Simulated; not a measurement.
Pr10+, 49 electrons, occupied as [Kr] 4d9 5s2 5p2 (not the ground configuration). Calculated with a radial shooting solver on a logarithmic mesh with Libxc functionals: scalar-relativistic Kohn-Sham, BLYP, spin-polarised, spherical densities, finite nucleus; open shells are filled with parallel spins first (spin-orbit coupling, left out, can overturn this in heavy ions); Fermi nuclear charge, rms radius 4.8919 fm.

X-ray form factor f0, the Fourier transform of the density (f0(0) = 49):

sin(theta)/lambda (1/angstrom),f0 (electrons)
0.05,48.672
0.1,47.722
0.15,46.241
0.2,44.363
0.25,42.234
0.3,39.991
0.4,35.577
0.5,31.622
0.6,28.237
0.8,22.961
1,19.296
1.25,16.260
1.5,14.009
2,10.154

Timing: the calculation behind this took 0.3 s (wall time) on one thread (processor not recorded).
